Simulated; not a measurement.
Reactions of `ClB(Cl)B(Cl)Cl`.

Isolated molecules relaxed with PBE0-D4/def2-TZVP; ΔE leaves out vibrations. CCSD(T)/CBS adds triple-zeta CCSD(T) − MP2 to the extrapolated MP2 energy (def2 sets, frozen cores). This one scheme is used for every species, atoms too. Functionals use def2-TZVPP. Open shells (•) are unrestricted, without spin–orbit coupling. Spin–orbit coupling would lower the free atoms: a little for B, Cl. For Se outer-core shells are correlated without core-valence functions, so the limit isn't a true one: a few kJ/mol of doubt a bond, and 10 to 20 or more in all where bonds break to atoms. Scalar relativity is left out up to krypton. Each species was taken in one conformer, which may not be the lowest.

```
                                                     reaction  revPBE-D4 (kcal/mol)  MP2/CBS(def2) (kcal/mol)  B2PLYP (kcal/mol)  CCSD(T)/CBS(def2) (kcal/mol)
          `ClB(Cl)B(Cl)Cl` + ethanol → `CCOB(Cl)Cl` + `ClBCl`                 -32.7                     -37.0              -37.2                         -36.2
                              `ClB(Cl)B(Cl)Cl` → 2 `Cl[B]Cl`•                  96.8                     104.8               98.4                         102.8
                              `ClB(Cl)B(Cl)Cl` → 2 B• + 4 Cl•                 520.1                     538.4              503.8                         507.1
`ClB(Cl)B(Cl)Cl` + `CO[SiH3]` → `[SiH3]OB(Cl)Cl` + `CB(Cl)Cl`                 -56.5                     -63.0              -60.8                         -60.9
                `ClB(Cl)B(Cl)Cl` + H₂S → `SB(Cl)Cl` + `ClBCl`                 -18.8                     -21.2              -20.2                         -19.3
            `ClB(Cl)B(Cl)Cl` + CH₃NH₂ → `CNB(Cl)Cl` + `ClBCl`                 -32.7                     -36.7              -36.3                         -35.5
      `ClB(Cl)B(Cl)Cl` + `CC(C)C` → `CC(C)CB(Cl)Cl` + `ClBCl`                  -2.7                      -6.3               -4.5                          -5.4
             `ClB(Cl)B(Cl)Cl` + CH₃OH → `COB(Cl)Cl` + `ClBCl`                 -32.1                     -36.0              -36.9                         -35.3
  `ClB(Cl)B(Cl)Cl` + `CC[SeH]` → `ClB(Cl)[SeH]` + `CCB(Cl)Cl`                 -28.6                     -32.3              -29.6                         -30.3
        `ClB(Cl)B(Cl)Cl` + `N=C=O` → `O=C=NB(Cl)Cl` + `ClBCl`                 -23.7                     -26.9              -27.4                         -25.4
```

Largest T1 diagnostic: 0.018, for `N=C=O`.

Wall times of runs on species here (3 to 16 atoms): revPBE-D4/def2-TZVPP single point (21 runs), 0.15 to 11 s each on 2 to 4 threads, plus one NVIDIA H100 GPU for one of the runs; PBE0-D4/def2-TZVPP single point (21 runs), 0.25 to 39 s each on 2 to 4 threads, plus one NVIDIA H100 GPU for one of the runs; PBE0-D4/def2-TZVP relaxation (21 runs), 0.6 s to 1.8 min each on 2 to 4 threads, plus one NVIDIA H100 GPU for 2 of the runs; PBE0-D4/def2-TZVP vibrational analysis (20 runs), 2.9 s to 2.6 min each on 2 to 4 threads, plus one NVIDIA H100 GPU for one of the runs. They ran on various AMD EPYC, Arm Neoverse and Intel Xeon processors (where recorded). Some hosts and some GPUs were shared, so the times are rough. The program was a development build.
